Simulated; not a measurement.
`C/C=C1/C[Se]1` + `[OH][InH2]` → `C[O][InH2]` + `C=C1C[Se]1`  (substitution at a C–C bond)

Gas-phase electronic energies from the program, PBE0-D4/def2-TZVP geometries. CCSD(T)/CBS adds triple-zeta CCSD(T) − MP2 to the extrapolated MP2 energy (def2 sets, frozen cores). DFT in def2-TZVPP. Elements past krypton have def2 core potentials. For In, Se outer-core shells are correlated without core-valence functions, which leaves a few kJ/mol of doubt a bond. Scalar relativity is left out up to krypton.

`C/C=C1/C[Se]1`:

```xyz
11

C     1.337   -1.004    0.756
C     0.502   -0.429   -0.332
C    -0.511    0.395   -0.158
C    -1.550    1.172   -0.783
Se   -1.481    1.281    1.205
H     2.388   -0.727    0.634
H     1.000   -0.653    1.733
H     1.293   -2.098    0.749
H     0.741   -0.706   -1.358
H    -1.288    2.100   -1.282
H    -2.432    0.668   -1.164
```

`[OH][InH2]`:

Z-matrix (Å, degrees):
```
In
O 1 1.991
H 1 1.715 2 114.8
H 1 1.705 2 111.5 3 -180.0
H 2 0.959 1 113.4 3 0.0
```

`C[O][InH2]`:

Cartesian coordinates in Å:
```
C -0.299 -1.246 -0.137
O -0.304 -0.163 0.747
In 0.362 1.649 0.280
H 0.293 -2.074 0.275
H 0.118 -1.007 -1.128
H -1.320 -1.617 -0.294
H 0.942 1.728 -1.331
H 0.209 2.730 1.587
```

`C=C1C[Se]1`:

```xyz
8

C    -1.347   -0.407    0.194
C    -0.056   -0.156    0.251
C     1.061    0.470   -0.413
Se    1.481   -0.428    1.312
H    -1.855   -0.964    0.971
H    -1.931   -0.052   -0.648
H     1.495   -0.014   -1.282
H     1.152    1.551   -0.384
```

CCSD(T)/CBS gives +75.7 kJ/mol.

(1) Another level gave +70.2 kJ/mol. Which?
A. ωB97X-V/def2-TZVPP
B. MP2/def2-TZVPP
C. PBE0-D4/def2-TZVPP
D. HF/def2-TZVPP

Largest T1 diagnostic among the species: 0.017.

Results:

(1) A. ωB97X-V 70.2, HF/def2-TZVPP 63.8, PBE0-D4 74.6, MP2/def2-TZVPP 80.8 kJ/mol.

In def2-TZVPP, CCSD(T) changes the Hartree–Fock value by +8.9 kJ/mol (the triples alone add +0.7 kJ/mol) and MP2 changes it by +16.9 kJ/mol.

CCSD(T)/CBS has its own doubt, a few kJ/mol and more with outer-core shells, so smaller differences from it don't rank the levels.

Wall-clock times of runs on species here (5 to 11 atoms): PBE0-D4/def2-TZVPP single point (4 runs), 0.96 to 3.9 s each; wB97X-V/def2-TZVPP single point (4 runs), 2.6 to 11 s each; PBE0-D4/def2-TZVP relaxation (4 runs), 7.5 to 37 s each; PBE0-D4/def2-TZVP vibrational analysis (3 runs), 24 s to 2.6 min each; CCSD(T)/def2-TZVPP single point (4 runs), 9 s to 4.8 min each. They ran on 2 to 4 threads of various AMD EPYC and Arm Neoverse processors. The hosts were shared with other jobs. The program was a development build.
